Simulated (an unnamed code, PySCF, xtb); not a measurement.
Pair of molecules: GeH4 (SMILES [GeH4]) (first 5 atoms) with CH4S (SMILES CS); geometry from B3LYP-D3(BJ)/def2-TZVP, rigid monomers moved along the line of their centres of mass till Ge1···S7 is 3.37 Å.
(charge 0, multiplicity 1):
```tsv
atom	x (Å)	y (Å)	z (Å)
Ge	0.0000	0.1343	0.1620
H	-1.5239	0.2853	0.2258
H	0.4184	-1.2362	0.7158
H	0.6810	1.2449	0.9731
H	0.4596	0.2324	-1.3049
C	1.0754	-0.2571	3.6201
S	-0.7356	-0.1848	3.4371
H	1.5454	-0.6564	2.7237
H	1.4064	0.7702	3.7616
H	1.3607	-0.8428	4.4913
H	-0.9367	-1.4993	3.2511
```

Interaction energies are E(AB) − E(A) − E(B) at the monomers' geometry in the complex; basis-set methods are counterpoise corrected. Rows marked so take none.

Cores are frozen in the correlated methods. Filled d and f shells under p-block atoms count as core. CBS: X⁻³ extrapolation of the correlation energy, Hartree–Fock from the larger set. Rows in 3-21G carry no dispersion term and start afresh at each structure; the Pople sets are all-electron and without relativity.

Programs: the unnamed code with Gaussian orbitals; PySCF for 3-21G rows, the dispersion terms; xtb for the GFN methods. Each number belongs to the level named beside it.

```tsv
level	interaction energy (kcal/mol)
GFN2-xTB	-3.28
HF/3-21G (no counterpoise)	0.91
PBE/def2-TZVPPD	0.77
B3LYP-D4/def2-TZVPPD	-0.68
PBE0-D3(BJ)/def2-TZVPPD	-1.29
MP2/def2-SVPD	0.10
SCS-MP2/def2-SVPD	1.02
CCSD/def2-SVPD	0.86
MP2/CBS(def2-SVPD, def2-TZVPPD) + ΔCCSD(T)/def2-SVPD	(withheld)
```

Question: Fill in the missing entries.

Answer: 
- MP2/CBS(def2-SVPD, def2-TZVPPD) + ΔCCSD(T)/def2-SVPD, interaction energy (kcal/mol): -0.63
